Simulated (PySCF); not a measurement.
Structure problem from calculated spectra and properties.

Formula: C6H17GaO.

| Item | Value |
| --- | --- |
| XPS | C1s 289.0 (×3), C1s 290.0 (×3), O1s 540.7 eV [ΔSCF SCAN, pcX-2 on the ionised atom, pcseg-1 elsewhere, spin-free X2C] |
| Triplet | lowest triplet excitation (Tamm–Dancoff): 4.86 eV [TDA PBE0/def2-SVPD] |
| 13C NMR | chemical shifts (computed TMS as zero) by class: 13.5 (3 C), 5.1 (3 C) ppm [GIAO B3LYP/pcSseg-1 (pcSseg-2 on Ga)] |
| Rotational structure | rotational constants A, B, C: 1.288, 1.270, 0.847 GHz [PBE0-D3(BJ)/def2-SVP] |
| 1H NMR | chemical shifts (computed TMS as zero) by class: 1.84 (2 H), 1.12 (9 H), 0.31 (6 H) ppm [GIAO B3LYP/pcSseg-1 (pcSseg-2 on Ga)] |
| NMR, other nuclei | isotropic shieldings of nuclei other than C and H, by class: 307 (1 O), 1224 (1 Ga) ppm [GIAO B3LYP/pcSseg-1 (pcSseg-2 on Ga)] |

Electronic properties: PySCF, gas phase, density fitting. Levels stand in brackets. NMR shifts are as computed; neighbouring signals can stand in another order in a measured spectrum. One conformer (not necessarily the lowest) at the PBE0-D3(BJ)/def2-SVP geometry, without solvent, vibrations or thermal averaging. Relativistic effects, spin–orbit coupling among them, are left out (core-ionisation runs apart) although an element past zinc is present. Each NMR value is the plain mean over a class of atoms that symmetry, rotation or inversion makes alike.

Task: Propose a structure and show how it fits.

Result: 6 carbons fall into 2 classes; from least to most shielded: carbon bonded to C and 3 H (13.5 ppm, 3 C), carbon bonded to C, Ga and 2 H (5.1 ppm, 3 C). Hydrogen classes from least to most shielded: 2 H on an oxygen bonded to Ga and 2 H (1.84 ppm), 9 H on 3 like atoms (carbon bonded to C and 3 H) (1.12 ppm, a mean of values up to 1.2 ppm apart in this geometry), 6 H on 3 like atoms (carbon bonded to C, Ga and 2 H) (0.31 ppm, a mean of values up to 0.8 ppm apart in this geometry). The other shieldings belong to: 307 ppm, oxygen bonded to Ga and 2 H; 1224 ppm, gallium bonded to 3 C and O. The core levels belong to: C1s 289.0 eV, carbon bonded to C, Ga and 2 H; C1s 290.0 eV, carbon bonded to C and 3 H; O1s 540.7 eV, oxygen bonded to Ga and 2 H. One atom of each topological class was ionised and stands for its class. No core level of Ga was computed. By its constants the optimised geometry is a nearly oblate symmetric top. Structure: Ga(H2O)Et3 (`C[CH2][Ga](<-[OH2])([CH2]C)[CH2]C`). The assignments are read from this structure; whether some other isomer fits the data as well wasn't checked. NMR values of atoms bound to Ga lack the spin–orbit term that these neighbours bring.

Timing: 4 timed runs behind this (inputs of 25 atoms) took 31 s to 3.1 min of wall time each, on 2 threads of Intel Xeon 6975P-C. Among them: B3LYP/pcSseg-1 Ga:pcSseg-2 NMR shielding, 32 s; TDDFT PBE0/def2-SVPD, 66 s; PBE0-D3(BJ)/def2-SVP geometry optimisation, 3.1 min. This isn't a like-for-like benchmark. The hosts were shared, so the times are rough.
